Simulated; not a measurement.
Program: an electronic-structure code.

The input (input.yaml):

```yaml
crystal:
  periodic: [false, false, false]
  atoms:
    - { symbol: C, position_ang: [-1.016218, 1.51872, -0.299202] }
    - { symbol: Si, position_ang: [-0.084202, 0.475909, 0.801148] }
    - { symbol: Si, position_ang: [-0.07169, -1.906589, 0.695633] }
    - { symbol: O, position_ang: [1.625448, -2.294306, 0.2595] }
    - { symbol: H, position_ang: [-1.152781, 2.580183, -0.078866] }
    - { symbol: H, position_ang: [-1.45194, 1.20013, -1.246879] }
    - { symbol: H, position_ang: [2.151384, -1.574046, -0.131334] }
total_charge: -1
magnetization:
  spin_polarized: true
basis:
  gaussian: { orbitals: "6-31G" }
hamiltonian:
  xc: pbe0
neb:
  order_check: false
  images: 7
  f_tol: 0.5
  max_iterations: 8
  final_atoms:
    - { symbol: C, position: [-0.92192011, 1.29786989, -0.20699656] }
    - { symbol: Si, position: [0.29395848, 1.04170871, 1.09353939] }
    - { symbol: Si, position: [0.9014136, -1.16972268, 0.27256745] }
    - { symbol: O, position: [0.38382261, -2.06717872, -0.99558304] }
    - { symbol: H, position: [-1.49252347, 2.23118017, -0.24357104] }
    - { symbol: H, position: [-1.16850004, 0.59451685, -1.00353757] }
    - { symbol: H, position: [2.00374993, -1.92837322, 1.08358137] }
  initial_path: idpp
```

Run as:

```bash
$ dft run input.yaml --threads 1 --pin off --max-ram 2048MiB --backend cpu --events-out ev --progress --plain --runs-dir out
```

Does this input run?

The input was rejected before any iteration.

```
Error: 7 input errors — fix all and re-run
  1. invalid value for `neb.final_atoms`: atom 0 takes position alone, and under basis.gaussian position_ang alone
  2. invalid value for `neb.final_atoms`: atom 1 takes position alone, and under basis.gaussian position_ang alone
  3. invalid value for `neb.final_atoms`: atom 2 takes position alone, and under basis.gaussian position_ang alone
  4. invalid value for `neb.final_atoms`: atom 3 takes position alone, and under basis.gaussian position_ang alone
  5. invalid value for `neb.final_atoms`: atom 4 takes position alone, and under basis.gaussian position_ang alone
  6. invalid value for `neb.final_atoms`: atom 5 takes position alone, and under basis.gaussian position_ang alone
  7. invalid value for `neb.final_atoms`: atom 6 takes position alone, and under basis.gaussian position_ang alone
```

The PBE0/6-31G path search behind this (7 atoms in its input) lasted 0.04 s of wall time on one thread of Intel Xeon at 2.7 GHz. The host was shared, so the time is rough. The program was a development build.
